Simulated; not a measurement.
The gradient vanishes at this geometry of [MgF2]+.

```xyz
3

Mg     0.6784    -0.5245     0.4609
F      0.4294     0.8389    -0.7373
F     -1.1326    -0.3168     0.2784
```
Charge +1, spin multiplicity 2.

### Question
A frequency calculation with PBE-D3(BJ)/def2-TZVP, unrestricted follows. What does it show?

### Answer
Minimum. Modes (cm⁻¹): 197, 511, 641. The finite-difference Hessian keeps the D3 coordination weights fixed. At this point <S²> = 0.75.
